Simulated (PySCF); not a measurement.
Positional isomers: quinoline boryl+boryl. Gas-phase values, no solvent. One relaxed conformer stands for each flexible species; it need not be the lowest. Strings in code marks are SMILES.

The four lowest singlet excitations (Tamm–Dancoff). These are PBE-D3(BJ)/def2-TZVP // PBE-D3(BJ)/def2-SVP in PySCF 2.14.0 values and carry that method's errors. Excitations are Tamm–Dancoff values on a coarser integration grid. The basis has no diffuse functions, so Rydberg states are missing or too high.

| state | energy (eV) | wavelength (nm) | oscillator strength |
|---|---|---|---|
| S1 | 2.70 | 459 | 0.000 |
| S2 | 3.29 | 377 | 0.000 |
| S3 | 3.48 | 356 | 0.014 |
| S4 | 3.82 | 324 | 0.134 |

Q: Name which member gives these states.
A. `Bc1cc(B)c2cccnc2c1`
B. `Bc1ccc2c(B)cccc2n1`
C. `Bc1ccc(B)c2ncccc12`
D. `Bc1ccc2cccc(B)c2n1`

A: A, `Bc1cc(B)c2cccnc2c1`
